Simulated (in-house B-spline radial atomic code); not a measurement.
## Lr IX (Lr8+): [Xe] 4f14 5d10 5f9 6s2 6p5 8g1 (an excited or competing configuration)

All numbers are computed (Dirac-Hartree-Fock, average of configuration; Fermi nucleus of rms radius 5.94651 fm) with a B-spline radial code for spherical atoms, not measured.

Z_r = [3n² - l(l+1)]/(2<r>); Z_e = n√(-2ε); the last column is Slater's effective charge. Values are occupation-weighted means over j. An effective charge above Z reflects the relativistic contraction of the inner shells.

```tsv
shell	electrons	ε (eV)	<r> (bohr)	Z_r	Z_e	Slater
1s	2	-154340	0.01143	131.22	106.51	102.70
2s	2	-30487	0.04703	127.58	94.67	98.85
2p	6	-24951	0.04527	110.46	85.65	98.85
3s	2	-8173.5	0.1233	109.52	73.53	91.75
3p	6	-6632.6	0.129	96.89	66.24	91.75
3d	10	-5212.7	0.1202	87.32	58.72	81.85
4s	2	-2375.9	0.2654	90.43	52.86	75.25
4p	6	-1860.2	0.2878	79.92	46.77	75.25
4d	10	-1328.8	0.3004	69.92	39.53	63.85
4f	14	-847.1	0.2895	62.17	31.56	52.45
5s	2	-688.98	0.5375	69.77	35.58	45.35
5p	6	-516.26	0.6035	60.48	30.80	45.35
5d	10	-327.06	0.6923	49.83	24.51	31.85
6s	2	-214.49	1.101	49.03	23.82	17.95
6p	5	-162.15	1.28	41.41	20.71	17.95
5f	9	-162.01	0.8549	36.85	17.25	22.20
8g	1	-18.644	8.537	10.07	9.36	-
```

The least bound orbital is 8g7/2 at -18.64 eV, while the most diffuse is 8g9/2 (<r> = 8.538 bohr against 8.536 bohr): energy order and size order differ.

Spin-orbit splittings of the orbital energies (j = l + 1/2 above j = l - 1/2 when positive): 2p 6836 eV, 3p 1634 eV, 3d 304.2 eV, 4p 454.7 eV, 4d 79.65 eV, 4f 22.22 eV, 5p 121.1 eV, 5d 18.53 eV, 6p 27.94 eV, 5f 3.284 eV, 8g -0.006059 eV.

For the 1s electron the small component carries 16.7 % of the norm, the zero-frequency Breit interaction raises the level by 766.2 eV, self-energy by 565.1 eV, and vacuum polarisation lowers it by 169.1 eV.

The density falls to 0.001 bohr⁻³ at 2.71 bohr; Σ<r²> = 115.6 bohr² gives, by the non-relativistic formula and without the paramagnetism of open shells, a Langevin diamagnetic susceptibility of -91.55×10⁻⁶ cm³/mol.

The run behind this took 2.3 s (wall time) on one thread (processor not recorded).
